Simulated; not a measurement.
The numbers below are computed, except where a source is named.
Hs II, 107 electrons, occupied as [Rn] 5f14 6d5 7s2.

Code: a radial shooting solver on a logarithmic mesh with Libxc functionals. Model: scalar-relativistic Kohn-Sham, LDA (Slater exchange, Perdew-Wang correlation), spin-polarised, spherical densities, point nucleus; open shells are filled with parallel spins first (spin-orbit coupling, left out, can overturn this in heavy ions).

Energy parts (eV):
total: -1159319.28
kinetic: 1508018.16
electron-nucleus: -3066943.31
Hartree: 416406.22
exchange-correlation: -16800.35

Orbitals (lengths in bohr, moments of r in powers of bohr; <r^-3> diverges for s and p1/2):
| orbital | occ. | eigenvalue (eV) | <r^-3> | <r^2> | <1/r> |
|---|---|---|---|---|---|
| 1s up | 1 | -175042.1 | - | 0.0001582 | 173.7 |
| 1s down | 1 | -175042.1 | - | 0.0001582 | 173.7 |
| 2s up | 1 | -35014.26 | - | 0.002315 | 40.88 |
| 2s down | 1 | -35014.13 | - | 0.002315 | 40.88 |
| 2p up | 3 | -26827.17 | 97610 | 0.002342 | 29.83 |
| 2p down | 3 | -26827.05 | 97610 | 0.002342 | 29.83 |
| 3s up | 1 | -9284.612 | - | 0.01502 | 14.64 |
| 3s down | 1 | -9284.550 | - | 0.01502 | 14.64 |
| 3p up | 3 | -7092.312 | 25290 | 0.01765 | 11.65 |
| 3p down | 3 | -7092.249 | 25290 | 0.01765 | 11.65 |
| 3d up | 5 | -5687.671 | 2336 | 0.01499 | 10.55 |
| 3d down | 5 | -5687.574 | 2336 | 0.01499 | 10.55 |
| 4s up | 1 | -2597.354 | - | 0.06737 | 6.400 |
| 4s down | 1 | -2597.240 | - | 0.06737 | 6.400 |
| 4p up | 3 | -1888.507 | 7216 | 0.08410 | 5.264 |
| 4p down | 3 | -1888.396 | 7216 | 0.08410 | 5.264 |
| 4d up | 5 | -1353.820 | 625.1 | 0.09066 | 4.724 |
| 4d down | 5 | -1353.692 | 625.1 | 0.09066 | 4.724 |
| 4f up | 7 | -841.6924 | 146.3 | 0.08294 | 4.375 |
| 4f down | 7 | -841.5724 | 146.3 | 0.08293 | 4.375 |
| 5s up | 1 | -652.2780 | - | 0.2638 | 3.013 |
| 5s down | 1 | -652.0309 | - | 0.2638 | 3.013 |
| 5p up | 3 | -418.8927 | 2006 | 0.3521 | 2.480 |
| 5p down | 3 | -418.6575 | 2006 | 0.3520 | 2.480 |
| 5d up | 5 | -227.8631 | 150.5 | 0.4603 | 2.105 |
| 5d down | 5 | -227.5960 | 150.6 | 0.4596 | 2.106 |
| 5f up | 7 | -53.0160 | 23.32 | 0.7606 | 1.624 |
| 5f down | 7 | -52.4160 | 23.55 | 0.7489 | 1.633 |
| 6s up | 1 | -116.2665 | - | 1.166 | 1.324 |
| 6s down | 1 | -115.0897 | - | 1.154 | 1.333 |
| 6p up | 3 | -57.9626 | 354.9 | 1.876 | 1.009 |
| 6p down | 3 | -55.8857 | 364.4 | 1.849 | 1.019 |
| 6d up | 5 | -15.3216 | 13.68 | 4.348 | 0.6600 |
| 6d down | 0 | -12.7639 | 13.41 | 4.636 | 0.6500 |
| 6f up | 0 | -0.9259 | 0.004109 | 254.0 | 0.08136 |
| 6f down | 0 | -0.9154 | 0.002205 | 268.1 | 0.07758 |
| 7s up | 1 | -16.8386 | - | 7.297 | 0.4957 |
| 7s down | 1 | -14.7970 | - | 7.902 | 0.4756 |
| 7p up | 0 | -7.7088 | 35.40 | 14.94 | 0.3414 |
| 7p down | 0 | -6.7814 | 28.01 | 16.97 | 0.3173 |

The highest occupied level is 7s down at -14.797 eV. For comparison, the ionisation energy in NIST's Atomic Spectra Database is 18.2 eV (semi-empirical). In exact Kohn-Sham theory the highest level is minus the ionisation energy, but local and semilocal functionals leave it too shallow, through self-interaction and a potential that decays too fast; potentials with the right tail come closer. Spin moment in Bohr magnetons: 5. The density falls to 0.001 e/bohr^3 at r = 4.28 bohr. Summed over all electrons, <r^2> = 71.25 bohr^2, which gives a Langevin (diamagnetic) susceptibility term of -56.4 x 10^-6 cm^3/mol.

The run behind this needed 0.31 s on one thread (processor not recorded).
